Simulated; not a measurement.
Reactions of C2H7ClOSi (`CC(Cl)[SiH2]O`).

Isolated molecules relaxed with PBE0-D4/def2-TZVP; ΔE leaves out vibrations. CCSD(T)/CBS is the MP2 limit (def2-TZVPP, def2-QZVPP) plus CCSD(T) − MP2 in def2-TZVPP, frozen cores. This one scheme is used for every species, atoms too. For atomizations the MP2-based limit and the directly extrapolated one differ by several kJ/mol either way, and by 10 to 25 for some Ge, Se and Sn compounds, so smaller differences from it don't rank the levels. Double bonds are as drawn, so ΔE can hold a change between cis and trans. Functionals use def2-TZVPP. Open shells (•) are unrestricted, without spin–orbit coupling. Spin–orbit coupling would lower the free atoms: a little for C, Cl, O, Si. Bonds to Br are less sure, by a few kJ/mol each and by 10 to 20 or more in all where they break to atoms, as the def2 sets lack core-valence functions. Scalar relativity is left out up to krypton. Each species was taken in one conformer, which may not be the lowest.

```
                                                                       reaction  CCSD(T)/CBS(def2) (kJ/mol)
                                   `CC(Cl)[SiH2]O` + HBr → `CC(Cl)Br` + silanol                           ?
                      `CC(Cl)[SiH2]O` + `[SiH3]Br` → `O[SiH2][SiH2]Br` + `CCCl`                           2
            `CC(Cl)[SiH2]O` + `C[SiH](Cl)CF` → `C[SiH](Cl)[SiH2]O` + `CC(Cl)CF`                          11
                                  `CC(Cl)[SiH2]O` + NH₃ → `CC(Cl)[SiH2]N` + H₂O                          43
`CC(Cl)[SiH2]O` + `NC([SiH3])[SiH2]Cl` → `NC([SiH3])[SiH2]O` + `CC(Cl)[SiH2]Cl`                           3
                                       `CC(Cl)[SiH2]O` + H₂ → `CC[SiH2]O` + HCl                           ?
                                 `CC(Cl)[SiH2]O` → 2 C• + Cl• + 7 H• + O• + Si•                        4360
                                         `CC(Cl)[SiH2]O` → `CC(O)Cl` + `[SiH2]`                         385
            `CC(Cl)[SiH2]O` + `F/C=C/[SiH3]` → `O[SiH2]/C=C/F` + `CC([SiH3])Cl`                           7
                                 `CC(Cl)[SiH2]O` + HCl → `CC(Cl)[SiH2]Cl` + H₂O                           ?
```

Task: Fill in the missing values. (Estimate.)

Result: the program gave: `CC(Cl)[SiH2]O` + HBr → `CC(Cl)Br` + silanol: +58.6 kJ/mol; `CC(Cl)[SiH2]O` + H₂ → `CC[SiH2]O` + HCl: -71.4 kJ/mol; `CC(Cl)[SiH2]O` + HCl → `CC(Cl)[SiH2]Cl` + H₂O: -8.6 kJ/mol.

Largest T1 diagnostic: 0.014, for `[SiH2]`.

Wall times of runs on species here (2 to 14 atoms): CCSD(T)/def2-QZVPP single point (7 runs), 0.15 to 89 s each; PBE0-D4/def2-TZVPP single point (24 runs), 0.05 to 5.5 s each; PBE0-D4/def2-TZVP relaxation (24 runs), 0.15 to 60 s each; MP2/def2-QZVPP single point (17 runs), 4.3 to 43 s each; PBE0-D4/def2-TZVP vibrational analysis (19 runs), 0.15 s to 3.9 min each; CCSD(T)/def2-TZVPP single point (24 runs), 0.1 s to 18 min each. They ran on 2 to 4 threads of various AMD EPYC, Arm Neoverse and Intel Xeon processors (where recorded). Some hosts were shared, so the times are rough. The program was a development build.
